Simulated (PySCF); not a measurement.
Al₂Br₄H₄N₂, neutral, multiplicity 1.

```xyz
12

Al     0.0000     0.0000     1.4036
Al     0.0000     0.0000    -1.4036
N      1.3520     0.0000     0.0000
H      1.9624     0.8218     0.0000
H      1.9624    -0.8218     0.0000
Br     0.0000    -1.9868     2.5044
Br     0.0000     1.9868     2.5044
N     -1.3520     0.0000     0.0000
H     -1.9624     0.8218     0.0000
H     -1.9624    -0.8218     0.0000
Br     0.0000    -1.9868    -2.5044
Br     0.0000     1.9868    -2.5044
```

Coordinates come from a B3LYP-D3(BJ)/def2-SVP optimisation. The isomer is the one that the SMILES or the coordinates give; other isomers of the formula were not compared. One conformer was computed; it need not be the lowest.

All values below come from PBE/pcSseg-1 (PySCF). Non-relativistic, no solvent.

Computed absolute GIAO shielding of each atom: isotropic value and principal components (ppm):
```tsv
atom	σ(iso)	σ11	σ22	σ33	span
Al1	422.0	365.8	410.3	489.9	124.1
Al2	422.0	365.8	410.3	489.9	124.1
N3	202.1	194.4	199.8	212.0	17.6
H4	29.7	25.0	26.3	37.8	12.8
H5	29.7	25.0	26.3	37.8	12.8
Br6	2629.4	2503.7	2506.4	2878.0	374.3
Br7	2629.4	2503.7	2506.4	2878.0	374.3
N8	202.1	194.4	199.8	212.0	17.6
H9	29.7	25.0	26.3	37.8	12.8
H10	29.7	25.0	26.3	37.8	12.8
Br11	2629.4	2503.7	2506.4	2878.0	374.3
Br12	2629.4	2503.7	2506.4	2878.0	374.3
```
